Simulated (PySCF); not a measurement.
Zero-point energy (kcal/mol) of eight silicon and germanium compounds: PBE-D3(BJ) beside B3LYP-D3(BJ), computed with PySCF for isolated molecules in the bases named; differences from unrounded values. The eight are the first of their class met in an unordered collection, after screening for sound electronic states; none was chosen by its value. Each level has its own optimised geometry.

```tsv
molecule	basis	B3LYP-D3(BJ)	PBE-D3(BJ)	difference
CH5ClFNSi, SMILES NC[Si@H](F)Cl	def2-SVP	42.81	___	___
CH8ClFSi3, SMILES C[Si@H](Cl)[Si@@H](F)[SiH3]	def2-SVP	52.95	51.37	-1.58
CH₁₀FNSi₃, SMILES C[Si@H](N[SiH3])[SiH2]F	def2-SVP	67.45	___	___
C2H8F2Si2, SMILES FC(C[SiH2][SiH3])F	def2-SVP	58.16	___	___
C2H12OSi3, SMILES O(C)[Si@@H]([SiH3])C[SiH3]	def2-SVP	80.36	77.92	-2.43
Si(H)2(OMe)(PH2) (CH7OPSi), SMILES CO[SiH2]P	def2-SVP	48.30	46.85	-1.45
C2H6N2OSi, SMILES N([SiH2]NC)=C=O	def2-SVP	53.87	52.34	-1.53
B(OH)(OMe)(SiH3) (CH7BO2Si), SMILES O(B(O)[SiH3])C	def2-SVP	54.19	52.62	-1.57
```

Problem. What belongs in the gaps? (Estimate from the structure and the level; the computed values follow.)

Solution. 
- CH5ClFNSi, SMILES NC[Si@H](F)Cl, PBE-D3(BJ): 41.67
- CH5ClFNSi, SMILES NC[Si@H](F)Cl, difference: -1.14
- CH₁₀FNSi₃, SMILES C[Si@H](N[SiH3])[SiH2]F, PBE-D3(BJ): 65.41
- CH₁₀FNSi₃, SMILES C[Si@H](N[SiH3])[SiH2]F, difference: -2.04
- C2H8F2Si2, SMILES FC(C[SiH2][SiH3])F, PBE-D3(BJ): 56.34
- C2H8F2Si2, SMILES FC(C[SiH2][SiH3])F, difference: -1.82

PBE-D3(BJ) lies below B3LYP-D3(BJ) in 8 and above it in 0 of the eight; the mean signed difference is -1.70 and the largest -2.43 kcal/mol.
